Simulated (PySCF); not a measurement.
Chain-length series, n-germane mercapto/mercapto (end groups after the name). Gas-phase values, no solvent. One relaxed conformer stands for each flexible species; it need not be the lowest. Strings in code marks are SMILES.

Computed with B3LYP-D3(BJ)/def2-TZVP // B3LYP-D3(BJ)/def2-SVP (PySCF). B3LYP has the VWN-RPA correlation part, as in Gaussian. Excitations are Tamm–Dancoff values on a coarser integration grid. The basis has no diffuse functions, so Rydberg states are missing or too high.

| n | species | T1 excitation (TDA) (eV) |
|---|---|---|
| 2 | `[GeH2]([SH])[GeH2][SH]` | 4.25 |
| 3 | `[SH][GeH2][GeH2][GeH2][SH]` | 4.06 |
| 4 | `[SH][GeH2][GeH2][GeH2][GeH2][SH]` | 4.04 |
| 5 | `[SH][GeH2][GeH2][GeH2][GeH2][GeH2][SH]` | 4.13 |
| 6 | `[SH][GeH2][GeH2][GeH2][GeH2][GeH2][GeH2][SH]` | 3.95 |

Fit the T1 excitation (TDA) to a + b/n by least squares and give the limit of the infinite chain.

a = 3.89 eV and b = 0.68 eV, with a largest residual of 0.10 eV. The limit a is a rough one: the values don't fall steadily (n = 5 lies above n = 3 and n = 4), and the scatter is about as large as the whole change from n = 3 to n = 6. Differing conformers may add to it, as excitations of germanium chains depend on the twist of the backbone.
